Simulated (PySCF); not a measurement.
## Finite-field polarisability of Ne⁺ (neon, charge +1)

[He] 2s2 2p5, 2P determinant. Calculation: PySCF 2.14, in ANO-RCC-VTZP; the spin-free X2C one-electron Hamiltonian (Gaussian nucleus). Frozen: 1s2. Energy changes in a uniform field (μhartree):

```json
{"axis": "x", "F (au)": "0.013", "HF": "-92.791", "MP2": "-94.577", "CCSD": "-94.389", "CCSD(T)": "-94.497"}
{"axis": "x", "F (au)": "0.026", "HF": "-371.169", "MP2": "-378.311", "CCSD": "-377.558", "CCSD(T)": "-377.990"}
{"axis": "y", "F (au)": "0.015", "HF": "-106.655", "MP2": "-109.312", "CCSD": "-109.404", "CCSD(T)": "-109.584"}
{"axis": "y", "F (au)": "0.03", "HF": "-426.644", "MP2": "-437.271", "CCSD": "-437.639", "CCSD(T)": "-438.359"}
```

By symmetry the remaining axis equals y.

Q: Derive α along x at CCSD(T) from the two fields.

A: With ΔE = −αF²/2 − γF⁴/24, α = −(16 ΔE(F) − ΔE(2F))/(6F²) = 1.118 bohr³.

Q: And the mean polarisability at each level?

A: The components xx, yy, zz at CCSD(T) are 1.118, 0.9741, 0.9741, the third axis being equal by symmetry to one of the two computed. Means: HF 0.9981, MP2 1.021, CCSD 1.021, CCSD(T) 1.022 bohr³.

The basis has no added diffuse functions, which lowers α.
